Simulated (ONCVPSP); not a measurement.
BLYP ONCV dataset for Au (Z = 79), scalar-relativistic all-electron reference.

The input file (ONCVPSP 4.0.1):

```
# ATOM AND REFERENCE CONFIGURATION
# atsym  z   nc   nv     iexc    psfile
  Au 79.00   12    1  -106131      upf
#
#   n    l    f
    1    0    2.00
    2    0    2.00
    2    1    6.00
    3    0    2.00
    3    1    6.00
    3    2   10.00
    4    0    2.00
    4    1    6.00
    4    2   10.00
    4    3   14.00
    5    0    2.00
    5    1    6.00
    5    2   10.00
#
# PSEUDOPOTENTIAL AND OPTIMIZATION
# lmax
    2
#
#   l,   rc,      ep,       ncon, nbas, qcut
    0    2.25    0.13    4    9    3.50
    1    1.80    0.08    4    8    5.20
    2    2.15    0.00    4    9    7.70
#
# LOCAL POTENTIAL
# lloc, lpopt,  rc(5),   dvloc0
    4    5    1.75   -1.00
#
# VANDERBILT-KLEINMAN-BYLANDER PROJECTORs
# l, nproj, debl
    0    2    3.50
    1    2    0.60
    2    1    3.90
#
# MODEL CORE CHARGE
# icmod, fcfact, rcfact
    1    0.75    0.00
#
# LOG DERIVATIVE ANALYSIS
# epsh1, epsh2, depsh
   -2.00    5.00    0.02
#
# OUTPUT GRID
# rlmax, drl
    6.00    0.01
#
# TEST CONFIGURATIONS
# ncnf
    4
# nvcnf
#   n    l    f
    2
    5    2   10.00
    6    0    1.00
#
    1
    5    2    9.00
#
    1
    5    2    8.00
#
    1
    5    2    7.00
#
```

Command:

```bash
oncvpsp.x < Au.dat > Au.out
```

The program printed (shortened: citation, most of the input echo, consistency checks and plot data are left out):

```
[... start of the log left out ...]
    4    2   10.00    -1.2283133E+01
    4    3   14.00    -3.2902304E+00
    5    0    2.00    -4.2962793E+00
    5    1    6.00    -2.5094571E+00
    5    2   10.00    -5.6031455E-01

Reference configufation results
  iterations    32
  all-electron total energy (Ha)   -1.90125355D+04

Begin loop to  construct optimized pseudo wave functions
and semi-local pseudopoentials for all angular momenta

WARNING wellstate: moderately localized bound state found for n= 6 l=  0
WARNING scattering state with energy  0.05000000
WARNING will be used for the first projector

   Wellstate for l =  0  n =  7
     eigenvalue =   0.0500
     asymptotic potential =   0.5500
     half-point radius =  6.4857

   Wellstate for l =  0  n =  9
     eigenvalue =   3.5500
     asymptotic potential =   4.0500
     half-point radius =  4.0987

Calculating optimized projector #   1

 for l=   0

    Fraction of norm inside rc  0.135845
    Optimizing pswf for qcut=   3.49 a_B^-1,  ecut=   6.10 Ha
    Residual kinetic energy error=  1.65D-04 Ha
 ERROR pspot:  first pseudo wave function has node,          program will stop
 ERROR pspot: try changing psp parameters for this l
```

The run stopped because the optimised pseudo-wave of the first projector has a node, so the radial equation cannot be inverted for a potential.

The run took about 0.47 s on one core of a shared server CPU.
